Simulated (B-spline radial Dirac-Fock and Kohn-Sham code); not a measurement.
# Compton profile of No⁴³⁺

System: No⁴³⁺, configuration [Kr] 4d10 4f13.

Input file task.json (cfg lists n, l and occupation; rrms is the nuclear radius in fm):

```json
{"items": [{
  "Z": 102,
  "q": 43,
  "cfg": [[1, 0, 2], [2, 0, 2], [2, 1, 6], [3, 0, 2], [3, 1, 6], [3, 2, 10], [4, 0, 2], [4, 1, 6], [4, 2, 10], [4, 3, 13]],
  "A": 259,
  "rrms": 5.8989,
  "do": ["scatter"],
  "s": [0.0, 0.03, 0.04, 0.05, 0.07, 0.08, 0.11, 0.13, 0.17, 0.21, 0.27, 0.34, 0.43, 0.54, 0.69, 0.87, 1.1, 1.38, 1.75, 2.21, 2.79, 3.53, 4.46],
  "pz": [0, 0.1, 0.2, 0.3, 0.4, 0.5, 0.6, 0.8, 1.0, 1.2, 1.4, 1.6, 1.8, 2.0, 2.5, 3.0, 4.0, 5.0, 7.0, 10.0, 15.0, 20.0, 30.0, 40.0, 60.0, 100.0],
  "hv_scatter": [2000, 5000, 10000, 20000, 30000, 100000, 200000, 1000000]
}]}
```

Launch: `python xray_run.py task.json out`

Level of theory: the impulse approximation on configuration-average Dirac-Fock orbitals; a B-spline atomic structure program. pz is in atomic units of momentum; subshell profiles are per electron, for a selection of subshells; open shells are spread over both j values by their weights.

```
 pz   J total   J 2p1/2   J 3p3/2   J 4d3/2   J 4f7/2
  0     2.179    0.0107    0.0331    0.0479    0.0374
0.8     2.172    0.0107    0.0331    0.0479    0.0374
  1     2.168    0.0107    0.0331    0.0479    0.0374
1.2     2.164    0.0107    0.0331    0.0479    0.0374
1.4     2.158    0.0107    0.0331    0.0479    0.0374
1.6     2.151    0.0107    0.0331    0.0479    0.0374
1.8     2.144    0.0107    0.0331    0.0479    0.0374
  2     2.135    0.0107    0.0331    0.0478    0.0374
2.5     2.110    0.0107    0.0331    0.0478    0.0374
  3     2.078    0.0107    0.0330    0.0477    0.0374
  4     1.992    0.0107    0.0327    0.0469    0.0373
  5     1.879    0.0107    0.0321    0.0451    0.0370
  7     1.588    0.0107    0.0299    0.0371    0.0350
 10     1.119    0.0106    0.0240    0.0193    0.0270
 15    0.6037    0.0103    0.0119   0.00377    0.0115
 20    0.3554   0.00977   0.00441   0.00223   0.00387
 30    0.1485   0.00783   0.00149   0.00149  0.000401
 40   0.07342   0.00558   0.00136  0.000538  4.98e-05
 60   0.02480   0.00237  0.000520  5.97e-05  1.52e-06
100  0.006272  0.000433  4.89e-05  1.82e-06    < 1e-6
```

J(0) = 2.179. The 4d5/2 subshell gives the largest part, 14 %.

Mean momentum ⟨p⟩ by subshell (a.u.): 1s1/2 138, 2s1/2 49.0, 2p1/2 62.9, 2p3/2 46.8, 3s1/2 23.8, 3p1/2 28.2, 3p3/2 23.4, 3d3/2 28.1, 3d5/2 26.8, 4s1/2 13.0, 4p1/2 14.7, 4p3/2 12.9, 4d3/2 14.6, 4d5/2 14.1, 4f5/2 15.7, 4f7/2 15.5.

Values without a named source are computed, but for edge energies of neutral atoms, which are taken from tables.
